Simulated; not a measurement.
Nudged elastic band run: AlBH$_{5}$NS

Input:

```yaml
crystal:
  periodic: [false, false, false]
  atoms:
    - { symbol: B, position_ang: [-1.804273, 0.87447, 0.024758] }
    - { symbol: S, position_ang: [-1.032752, 0.409379, 1.57375] }
    - { symbol: Al, position_ang: [0.91571, -0.470862, 0.903211] }
    - { symbol: "N", position_ang: [1.315944, -0.6214, -0.821238] }
    - { symbol: H, position_ang: [-2.887758, 1.381116, 0.095856] }
    - { symbol: H, position_ang: [-1.28214, 0.70178, -1.041866] }
    - { symbol: H, position_ang: [1.940759, -0.970269, 2.008781] }
    - { symbol: H, position_ang: [2.192447, -1.016653, -1.157655] }
    - { symbol: H, position_ang: [0.730464, -0.333862, -1.602696] }
basis:
  gaussian: { orbitals: def2-mTZVP }
hamiltonian:
  xc: pbe
neb:
  order_check: false
  images: 7
  f_tol: 0.05
  max_iterations: 60
  final_atoms:
    - { symbol: B, position_ang: [-1.64665423, 0.60868233, -0.14123752] }
    - { symbol: S, position_ang: [-1.64730845, -0.90201246, 0.75030479] }
    - { symbol: Al, position_ang: [0.25407003, 0.29837238, 1.66382701] }
    - { symbol: "N", position_ang: [1.44264473, -0.49626966, -0.12548541] }
    - { symbol: H, position_ang: [-0.76844581, 1.45314595, 0.10922668] }
    - { symbol: H, position_ang: [-2.43273504, 0.91322473, -0.99435941] }
    - { symbol: H, position_ang: [2.45621534, -0.36817828, -0.02731865] }
    - { symbol: H, position_ang: [1.26609736, -1.50155715, -0.24345964] }
    - { symbol: H, position_ang: [1.16451707, -0.05170884, -1.00859684] }
  initial_path:
    images:
      - { positions_ang: [[-1.804273, 0.87447, 0.024758], [-1.032752, 0.409379, 1.57375], [0.91571, -0.470862, 0.903211], [1.315944, -0.6214, -0.821238], [-2.887758, 1.381116, 0.095856], [-1.28214, 0.70178, -1.041866], [1.940759, -0.970269, 2.008781], [2.192447, -1.016653, -1.157655], [0.730464, -0.333862, -1.602696]] }
      - { positions_ang: [[-1.82764845, 0.86335044, 0.03761194], [-1.15583669, 0.12288732, 1.41497635], [0.84925914, -0.40427085, 0.92400336], [1.45994514, -0.63538314, -0.7278904], [-2.71889917, 1.49310952, 0.23832793], [-1.44643653, 0.75952093, -1.06279314], [1.93923666, -0.74316112, 1.68635777], [2.09066526, -1.18973906, -1.00812968], [0.89811564, -0.31261506, -1.51956313]] }
      - { positions_ang: [[-1.85102391, 0.85223088, 0.05046587], [-1.27892137, -0.16360435, 1.2562027], [0.78280828, -0.33767969, 0.94479572], [1.60394627, -0.64936627, -0.6345428], [-2.55004034, 1.60510305, 0.38079986], [-1.61073307, 0.81726187, -1.08372029], [1.93771433, -0.51605324, 1.36393454], [1.98888353, -1.36282513, -0.85860436], [1.06576728, -0.29136811, -1.43643025]] }
      - { positions_ang: [[-1.87439936, 0.84111132, 0.06331981], [-1.40200606, -0.45009603, 1.09742905], [0.71635741, -0.27108854, 0.96558809], [1.74794741, -0.66334941, -0.5411952], [-2.38118151, 1.71709657, 0.52327179], [-1.7750296, 0.8750028, -1.10464743], [1.93619199, -0.28894536, 1.04151131], [1.88710179, -1.53591119, -0.70907903], [1.23341892, -0.27012117, -1.35329738]] }
      - { positions_ang: [[-1.89777482, 0.82999177, 0.07617375], [-1.52509074, -0.7365877, 0.9386554], [0.64990655, -0.20449738, 0.98638045], [1.89194855, -0.67733255, -0.4478476], [-2.21232268, 1.82909009, 0.66574372], [-1.93932613, 0.93274374, -1.12557457], [1.93466965, -0.06183749, 0.71908808], [1.78532005, -1.70899725, -0.55955371], [1.40107056, -0.24887422, -1.27016451]] }
      - { positions_ang: [[-1.83499467, 0.77466441, 0.02182093], [-1.55564517, -0.77794389, 0.89156775], [0.55094742, -0.07877994, 1.15574209], [1.77962259, -0.63206683, -0.36725706], [-1.85135346, 1.73510406, 0.52661446], [-2.06267836, 0.92786398, -1.09277078], [2.06505608, -0.13842268, 0.5324864], [1.65551438, -1.65713723, -0.48053019], [1.34193218, -0.19958288, -1.20477259]] }
      - { positions_ang: [[-1.77221452, 0.71933705, -0.03253189], [-1.58619959, -0.81930008, 0.84448009], [0.45198829, 0.0469375, 1.32510373], [1.66729664, -0.5868011, -0.28666651], [-1.49038424, 1.64111802, 0.3874852], [-2.18603059, 0.92298423, -1.05996699], [2.1954425, -0.21500788, 0.34588471], [1.52570871, -1.6052772, -0.40150668], [1.28279381, -0.15029153, -1.13938067]] }
      - { positions_ang: [[-1.70943438, 0.66400969, -0.08688471], [-1.61675402, -0.86065627, 0.79739244], [0.35302916, 0.17265494, 1.49446537], [1.55497068, -0.54153538, -0.20607596], [-1.12941503, 1.54713198, 0.24835594], [-2.30938281, 0.91810448, -1.0271632], [2.32582892, -0.29159308, 0.15928303], [1.39590303, -1.55341718, -0.32248316], [1.22365544, -0.10100018, -1.07398875]] }
      - { positions_ang: [[-1.64665423, 0.60868233, -0.14123752], [-1.64730845, -0.90201246, 0.75030479], [0.25407003, 0.29837238, 1.66382701], [1.44264473, -0.49626966, -0.12548541], [-0.76844581, 1.45314595, 0.10922668], [-2.43273504, 0.91322473, -0.99435941], [2.45621534, -0.36817828, -0.02731865], [1.26609736, -1.50155715, -0.24345964], [1.16451707, -0.05170884, -1.00859684]] }
```

Command:

```bash
$ dft run input.yaml --threads 2 --pin off --max-ram 3072MiB --backend cpu --events-out ev --progress --plain --runs-dir out
```

Output, in part (warnings, iteration lines, the closing report on the highest movable image, with atoms numbered from 0):

```
NEB end point (image 0): max|allowed force component| = 1.702e-2 eV/Å (the criterion of neb.relax_end_points is 1.000e-2)
NEB end point (image 8): max|allowed force component| = 6.238e-3 eV/Å (the criterion of neb.relax_end_points is 1.000e-2)
NEB iter   1: max|band force component| = 1.252e1 eV/Å  barrier→ = 5.5864 eV  barrier← = 4.8400 eV  Δτ_max = 0.1984 Å  (307 SCF iters)
NEB iter   2: max|band force component| = 4.510e0 eV/Å  barrier→ = 4.0358 eV  barrier← = 3.2894 eV  Δτ_max = 0.2000 Å  (244 SCF iters)
NEB iter   3: max|band force component| = 1.980e0 eV/Å  barrier→ = 3.3631 eV  barrier← = 2.6167 eV  Δτ_max = 0.1997 Å  (242 SCF iters)
NEB iter   4: max|band force component| = 9.283e-1 eV/Å  barrier→ = 3.0773 eV  barrier← = 2.3310 eV  Δτ_max = 0.1982 Å  (246 SCF iters)
NEB iter   5: max|band force component| = 1.343e0 eV/Å  barrier→ = 2.6908 eV  barrier← = 1.9445 eV  Δτ_max = 0.1001 Å  (228 SCF iters)
NEB iter   6: max|band force component| = 1.230e0 eV/Å  barrier→ = 2.2490 eV  barrier← = 1.5026 eV  Δτ_max = 0.1004 Å  (208 SCF iters)
NEB iter   7: max|band force component| = 1.200e0 eV/Å  barrier→ = 2.2323 eV  barrier← = 1.4859 eV  Δτ_max = 0.0498 Å  (210 SCF iters)
NEB iter   8: max|band force component| = 8.247e-1 eV/Å  barrier→ = 2.3298 eV  barrier← = 1.5834 eV  Δτ_max = 0.0500 Å  (215 SCF iters)
NEB iter   9: max|band force component| = 6.794e-1 eV/Å  barrier→ = 2.4490 eV  barrier← = 1.7026 eV  Δτ_max = 0.1005 Å  (215 SCF iters)
NEB iter  10: max|band force component| = 8.120e-1 eV/Å  barrier→ = 2.6324 eV  barrier← = 1.8861 eV  Δτ_max = 0.1003 Å  (210 SCF iters)
NEB iter  11: max|band force component| = 1.007e0 eV/Å  barrier→ = 2.7609 eV  barrier← = 2.0145 eV  Δτ_max = 0.0503 Å  (205 SCF iters)
NEB iter  12: max|band force component| = 4.595e-1 eV/Å  barrier→ = 2.7530 eV  barrier← = 2.0066 eV  CI = image 3  Δτ_max = 0.1006 Å  (212 SCF iters)
NEB iter  13: max|band force component| = 4.638e-1 eV/Å  barrier→ = 2.6915 eV  barrier← = 1.9451 eV  CI = image 3  Δτ_max = 0.1002 Å  (213 SCF iters)
NEB iter  14: max|band force component| = 3.810e-1 eV/Å  barrier→ = 2.6295 eV  barrier← = 1.8831 eV  CI = image 3  Δτ_max = 0.2000 Å  (209 SCF iters)
NEB iter  15: max|band force component| = 2.462e-1 eV/Å  barrier→ = 2.5495 eV  barrier← = 1.8032 eV  CI = image 3  Δτ_max = 0.2000 Å  (225 SCF iters)
NEB iter  16: max|band force component| = 3.043e-1 eV/Å  barrier→ = 2.5278 eV  barrier← = 1.7814 eV  CI = image 3  Δτ_max = 0.0997 Å  (226 SCF iters)
NEB iter  17: max|band force component| = 2.223e-1 eV/Å  barrier→ = 2.5228 eV  barrier← = 1.7764 eV  CI = image 3  Δτ_max = 0.1001 Å  (216 SCF iters)
NEB iter  18: max|band force component| = 2.138e-1 eV/Å  barrier→ = 2.5180 eV  barrier← = 1.7717 eV  CI = image 3  Δτ_max = 0.1018 Å  (214 SCF iters)
NEB iter  19: max|band force component| = 8.033e-1 eV/Å  barrier→ = 2.5230 eV  barrier← = 1.7766 eV  CI = image 3  Δτ_max = 0.0503 Å  (213 SCF iters)
NEB iter  20: max|band force component| = 2.281e-1 eV/Å  barrier→ = 2.5135 eV  barrier← = 1.7671 eV  CI = image 3  Δτ_max = 0.1007 Å  (211 SCF iters)
NEB iter  21: max|band force component| = 1.984e-1 eV/Å  barrier→ = 2.5113 eV  barrier← = 1.7649 eV  CI = image 3  Δτ_max = 0.1006 Å  (215 SCF iters)
NEB iter  22: max|band force component| = 1.655e-1 eV/Å  barrier→ = 2.5091 eV  barrier← = 1.7627 eV  CI = image 3  Δτ_max = 0.1003 Å  (212 SCF iters)
NEB iter  23: max|band force component| = 1.236e-1 eV/Å  barrier→ = 2.5076 eV  barrier← = 1.7612 eV  CI = image 3  Δτ_max = 0.1006 Å  (213 SCF iters)
NEB iter  24: max|band force component| = 1.494e-1 eV/Å  barrier→ = 2.5061 eV  barrier← = 1.7597 eV  CI = image 3  Δτ_max = 0.0501 Å  (211 SCF iters)
NEB iter  25: max|band force component| = 1.227e-1 eV/Å  barrier→ = 2.5040 eV  barrier← = 1.7576 eV  CI = image 3  Δτ_max = 0.0502 Å  (213 SCF iters)
NEB iter  26: max|band force component| = 3.690e-1 eV/Å  barrier→ = 2.5022 eV  barrier← = 1.7558 eV  CI = image 3  Δτ_max = 0.0250 Å  (213 SCF iters)
NEB iter  27: max|band force component| = 2.107e-1 eV/Å  barrier→ = 2.5015 eV  barrier← = 1.7551 eV  CI = image 3  Δτ_max = 0.0251 Å  (217 SCF iters)
NEB iter  28: max|band force component| = 6.835e-2 eV/Å  barrier→ = 2.5006 eV  barrier← = 1.7542 eV  CI = image 3  Δτ_max = 0.0501 Å  (221 SCF iters)
NEB iter  29: max|band force component| = 7.947e-2 eV/Å  barrier→ = 2.4998 eV  barrier← = 1.7534 eV  CI = image 3  Δτ_max = 0.0250 Å  (213 SCF iters)
NEB iter  30: max|band force component| = 7.333e-2 eV/Å  barrier→ = 2.4992 eV  barrier← = 1.7529 eV  CI = image 3  Δτ_max = 0.0250 Å  (217 SCF iters)
NEB iter  31: max|band force component| = 7.039e-2 eV/Å  barrier→ = 2.4989 eV  barrier← = 1.7525 eV  CI = image 3  Δτ_max = 0.0250 Å  (219 SCF iters)
NEB iter  32: max|band force component| = 6.043e-2 eV/Å  barrier→ = 2.4986 eV  barrier← = 1.7522 eV  CI = image 3  Δτ_max = 0.0251 Å  (220 SCF iters)
NEB iter  33: max|band force component| = 2.137e-1 eV/Å  barrier→ = 2.4983 eV  barrier← = 1.7519 eV  CI = image 3  Δτ_max = 0.0125 Å  (220 SCF iters)
NEB iter  34: max|band force component| = 9.825e-2 eV/Å  barrier→ = 2.4981 eV  barrier← = 1.7518 eV  CI = image 3  Δτ_max = 0.0250 Å  (222 SCF iters)
NEB iter  35: max|band force component| = 2.159e-1 eV/Å  barrier→ = 2.4982 eV  barrier← = 1.7519 eV  CI = image 3  Δτ_max = 0.0125 Å  (218 SCF iters)
NEB iter  36: max|band force component| = 5.593e-2 eV/Å  barrier→ = 2.4978 eV  barrier← = 1.7515 eV  CI = image 3  Δτ_max = 0.0250 Å  (225 SCF iters)
NEB iter  37: max|band force component| = 6.011e-2 eV/Å  barrier→ = 2.4978 eV  barrier← = 1.7514 eV  CI = image 3  Δτ_max = 0.0125 Å  (203 SCF iters)
NEB iter  38: max|band force component| = 6.318e-2 eV/Å  barrier→ = 2.4978 eV  barrier← = 1.7514 eV  CI = image 3  Δτ_max = 0.0062 Å  (196 SCF iters)
NEB iter  39: max|band force component| = 5.473e-2 eV/Å  barrier→ = 2.4977 eV  barrier← = 1.7514 eV  CI = image 3  Δτ_max = 0.0063 Å  (191 SCF iters)
NEB iter  40: max|band force component| = 3.819e-2 eV/Å  barrier→ = 2.4977 eV  barrier← = 1.7513 eV  CI = image 3  Δτ_max = 0.0000 Å  (418 SCF iters)
Total energy: -19668.96197766 eV, -722.8210205778 hartree
Atom 0 at    -1.792409     0.775682     0.013574 Å, force     0.000773     0.001288    -0.000452 eV/Å
Atom 1 at    -1.193253     0.417971     1.657224 Å, force     0.000608     0.000075     0.000466 eV/Å
Atom 2 at     0.530866    -1.019989     1.175485 Å, force    -0.002360     0.000773     0.000386 eV/Å
Atom 3 at     1.331169    -0.496245    -0.479429 Å, force     0.002410    -0.001855     0.000165 eV/Å
Atom 4 at    -2.724123     1.524696    -0.082703 Å, force     0.000017    -0.000109    -0.000151 eV/Å
Atom 5 at    -1.298819     0.296205    -0.973945 Å, force    -0.001152    -0.002084     0.000251 eV/Å
Atom 6 at     2.185026    -0.687697     0.755610 Å, force     0.000058    -0.000295    -0.000693 eV/Å
Atom 7 at     1.817339    -1.214959    -1.027726 Å, force     0.000071     0.001449    -0.001125 eV/Å
Atom 8 at     1.232606     0.358037    -1.055189 Å, force    -0.000424     0.000759     0.001153 eV/Å
Dipole moment:     0.420910    -0.143656    -0.493424 e Å
```

The forces met the threshold. The profile has 2 maxima (images 3, 6) with wells between them (image 4): this band takes more than one step, which may be the mechanism or a detour left from its start path. Neighbouring images differ by up to 1.7 eV, so the band resolves the path poorly. A vibrational analysis at the climbing image gives one clearly imaginary mode, 1283i cm⁻¹: a first-order saddle point. The orbitals stay closed-shell, which can raise the energy where a bond breaks towards radicals; this wasn't checked here.

Final band (atoms are numbered from 1 in the order of the input):

```json
{"image": "0", "path coordinate (Å)": "0.00", "energy (eV)": "0.00", "Al3–H7 (Å)": "1.59", "N4–H7 (Å)": "2.92"}
{"image": "1", "path coordinate (Å)": "0.76", "energy (eV)": "0.14", "Al3–H7 (Å)": "1.58", "N4–H7 (Å)": "2.74"}
{"image": "2", "path coordinate (Å)": "1.52", "energy (eV)": "1.16", "Al3–H7 (Å)": "1.58", "N4–H7 (Å)": "2.23"}
{"image": "3", "path coordinate (Å)": "2.28", "energy (eV)": "2.50", "Al3–H7 (Å)": "1.74", "N4–H7 (Å)": "1.51"}
{"image": "4", "path coordinate (Å)": "3.94", "energy (eV)": "0.83", "Al3–H7 (Å)": "2.78", "N4–H7 (Å)": "1.03"}
{"image": "5", "path coordinate (Å)": "5.60", "energy (eV)": "0.89", "Al3–H7 (Å)": "2.78", "N4–H7 (Å)": "1.03"}
{"image": "6", "path coordinate (Å)": "7.26", "energy (eV)": "1.12", "Al3–H7 (Å)": "2.81", "N4–H7 (Å)": "1.03"}
{"image": "7", "path coordinate (Å)": "8.91", "energy (eV)": "0.90", "Al3–H7 (Å)": "2.83", "N4–H7 (Å)": "1.03"}
{"image": "8", "path coordinate (Å)": "10.56", "energy (eV)": "0.75", "Al3–H7 (Å)": "2.86", "N4–H7 (Å)": "1.03"}
```

The run took 7.4 min on 2 threads of Arm Neoverse V1 (shared host), peak memory 0.13 GiB.
